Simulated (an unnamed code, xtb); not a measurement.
One start relaxed at several levels (xtb for GFN2-xTB, else the unnamed code in def2-TZVP; the unnamed code runs restricted): C2H8F2Si2, drawn as F[SiH2]CC[SiH2]F.

```xyz
14

Si     0.4110     1.5324    -1.5988
F      0.9966     1.2559    -3.1556
F      1.0605    -2.2521     1.7471
Si    -0.4507    -1.5139     1.6247
C     -0.2819     0.1181     0.7203
C      0.2472    -0.1001    -0.6952
H     -0.9057     2.1821    -1.6784
H      1.3455     2.4034    -0.8707
H     -0.9862    -1.2703     2.9721
H     -1.3684    -2.3922     0.8841
H      0.4148     0.7660     1.2939
H     -1.2814     0.6019     0.6840
H     -0.4491    -0.7491    -1.2681
H      1.2476    -0.5820    -0.6599
```
Charge 0, spin multiplicity 1.

Bonds are judged by distance (1.2 times the sum of covalent radii, 1.32 for bridging hydrogen, 1.5 where pieces are held stiffly; atoms across a flat four-ring of two O, N, S or halogen bridges, and doubly bridged s-block atoms, are not joined).

```csv
level,first stationary point,lowering from it (kcal/mol),final structure,point group,C–C bonds (Å),C–Si bonds (Å),F–Si bonds (Å),lowest mode (cm⁻¹),"rough cost (core-s, shared machine)"
GFN2-xTB,minimum,0.0,same bonds,C1,1.534,1.895 to 1.899,1.613 to 1.614,39,-
PBE,minimum,0.0,same bonds,C1,1.548,1.875,1.623 to 1.624,52,600
PBE0,minimum,0.0,same bonds,C1,___,___,___,54,1000
```

Question: Estimate the withheld PBE0 entries.

Answer: 
- PBE0, C–C bonds (Å): 1.539
- PBE0, C–Si bonds (Å): 1.863
- PBE0, F–Si bonds (Å): 1.603 to 1.604

PBE: Another start of this set ends 14.0 kcal/mol lower at this level (C[Si](C)(F)[SiH2]F; Cs).
PBE0: Another start of this set ends 12.9 kcal/mol lower at this level (C[Si](C)(F)[SiH2]F; Cs).
